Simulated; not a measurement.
The numbers below are computed, except where a source is named.
All-electron atom: neutral manganese in [Ar] 3d5 4s2.

Level of theory: non-relativistic Kohn-Sham, r2SCAN, spin-polarised, spherical densities, point nucleus; open shells are filled with parallel spins first; meta-GGA in the generalised Kohn-Sham scheme (a radial shooting solver on a logarithmic mesh with Libxc functionals).

Energy parts (hartree):
part                       energy
total                 -1150.97600
kinetic                1150.05886
electron-nucleus      -2735.15108
Hartree                 486.15987
exchange-correlation    -52.04366

Orbitals (lengths in bohr, moments of r in powers of bohr; <r^-3> diverges for s and p1/2; r(90%) holds 90 % of the orbital's charge):
| orbital | occ. | eigenvalue (hartree) | <r^4> | r(90%) | <r^-3> |
|---|---|---|---|---|---|
| 1s up | 1 | -235.0363 | 0.00006621 | 0.110 | - |
| 1s down | 1 | -235.0374 | 0.00006620 | 0.110 | - |
| 2s up | 1 | -27.24632 | 0.01546 | 0.437 | - |
| 2s down | 1 | -27.14399 | 0.01526 | 0.436 | - |
| 2p up | 3 | -23.28921 | 0.01175 | 0.407 | 403.9 |
| 2p down | 3 | -23.21231 | 0.01155 | 0.405 | 406.0 |
| 3s up | 1 | -3.28221 | 1.175 | 1.29 | - |
| 3s down | 1 | -3.03698 | 1.203 | 1.29 | - |
| 3p up | 3 | -2.13710 | 1.647 | 1.40 | 49.17 |
| 3p down | 3 | -1.89232 | 1.733 | 1.41 | 48.01 |
| 3d up | 5 | -0.32973 | 9.291 | 2.04 | 4.151 |
| 3d down | 0 | -0.10880 | 38.25 | 2.73 | 3.520 |
| 4s up | 1 | -0.20796 | 179.2 | 4.53 | - |
| 4s down | 1 | -0.16576 | 315.4 | 5.22 | - |

The highest occupied level is 4s down at -4.511 eV. The electron density at the nucleus is 1.056e+04 e/bohr^3. Virial ratio -V/T = 2.00080. The density falls to 0.001 e/bohr^3 at r = 4.60 bohr. The spin density at the nucleus is 0.730 e/bohr^3 (1s 0.055, 2s -2.242, 3s 1.222, 4s 1.696), a Fermi contact field of 38.3 T. Spin moment in Bohr magnetons: 5. For comparison, the ionisation energy in NIST's Atomic Spectra Database is 7.434 eV (measured). In exact Kohn-Sham theory the highest level is minus the ionisation energy, but local and semilocal functionals leave it too shallow, through self-interaction and a potential that decays too fast; potentials with the right tail come closer. Summed over all electrons, <r^2> = 41.31 bohr^2, which gives a Langevin (diamagnetic) susceptibility term of -32.7 x 10^-6 cm^3/mol.

Run time: the calculation behind this took 0.11 s on one thread (processor not recorded).
